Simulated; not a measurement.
Consider the formal exchange of groups at the Se–C bond: `C[Se]C(C)=O` + `BCl` → `C[Se]BCl` + `CC=O`.

Computed with an electronic-structure code on PBE0-D4/def2-TZVP structures; ΔE is electronic, products minus reactants. CCSD(T)/CBS adds triple-zeta CCSD(T) − MP2 to the extrapolated MP2 energy (def2 sets, frozen cores). This one scheme is used for every species. Functionals use def2-TZVPP. For Se outer-core shells are correlated without core-valence functions, which leaves a few kJ/mol of doubt a bond. Scalar relativity is left out up to krypton. One conformer a species, not always the lowest.

```csv
species,r2SCAN energy (Eh)
`C[Se]C(C)=O`,-2594.66859
`BCl`,-486.23540
`C[Se]BCl`,-2927.12792
`CC=O`,-153.80543
```

(1) Work out ΔE.

Largest T1 diagnostic among the species: 0.014.

Results:

(1) ΔE = (-2927.12792) + (-153.80543) − (-2594.66859) − (-486.23540) = -0.02936 Eh = -77.1 kJ/mol. CCSD(T)/CBS gives -84.2 kJ/mol.

In def2-TZVPP, CCSD(T) changes the Hartree–Fock value by +4.2 kJ/mol (the triples alone add +2.5 kJ/mol) and MP2 changes it by +4.5 kJ/mol. The D4 term adds +4.1 kJ/mol with B3LYP and +2.4 kJ/mol with PBE0; it sums over pairs of atoms, weighted by their polarisabilities, and B3LYP, whose exchange is more repulsive, gets the larger term. From PBE to PBE0 (25 % exact exchange), in def2-TZVPP and without D4, ΔE moves by −5.8 kJ/mol.

B3LYP here is the variant with VWN-RPA as its local correlation; programs differ in this.

Wall-clock times of runs on species here (4 to 11 atoms): PBE0-D4/def2-TZVPP single point (4 runs), 0.55 to 3.3 s each; PBE0-D4/def2-TZVP relaxation (4 runs), 3.1 to 76 s each; PBE0-D4/def2-TZVP vibrational analysis (3 runs), 3.1 to 91 s each; CCSD(T)/def2-TZVPP single point (4 runs), 1.1 s to 4.7 min each. They ran on 2 to 4 threads of Arm Neoverse V1 or Arm Neoverse V2 (where recorded). Some hosts were shared, and the program was a development build.
